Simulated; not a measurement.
Results of a calculation; reference values are marked as such.
Q: These are the eigenvalues of the occupied orbitals of an atom or ion with whole-number occupations (eV). Code: a radial shooting solver on a logarithmic mesh with Libxc functionals. Model: Dirac Kohn-Sham, PBEsol, spin-unpolarised, spherical densities, point nucleus.

orbital  eigenvalue
1s1/2     -157748.8
2s1/2     -30957.43
2p1/2     -29936.90
2p3/2     -22730.11
3s1/2     -8115.238
3p1/2     -7657.424
3p3/2     -5944.038
3d3/2     -5267.465
3d5/2     -4950.162
4s1/2     -2219.722
4p1/2     -2007.586
4p3/2     -1534.220
4d3/2     -1212.995
4d5/2     -1131.372
4f5/2     -708.0521
4f7/2     -684.8578
5s1/2     -535.3528
5p1/2     -446.1530
5p3/2     -319.0211
5d3/2     -191.9906
5d5/2     -173.4978
6s1/2      -89.7477
6p1/2      -62.1434
6p3/2      -41.4405
5f5/2      -31.3519
5f7/2      -28.3623
7s1/2      -15.4019
6d3/2      -13.6637
6d5/2      -12.4064
7d3/2       -3.7843
7d5/2       -3.6543

Which element is it, and in what charge state? The configuration may be excited. Open shells, if any, are shared by 2j + 1.

A: Z = 104, rutherfordium, charge +1: Rf+ in [Rn] 5f14 6d1 7s1 7d1. The list shows which subshells hold electrons but not how many an open one holds; the 1s level, -5797.2 hartree, gives Z - s = 107.7 by -(Z - s)^2/2, which with screening and relativity narrows Z to a few neighbours, and the depths of the outer levels then fix element, charge and occupations together.

Timing: the calculation behind this took 0.29 s on one thread (processor not recorded).
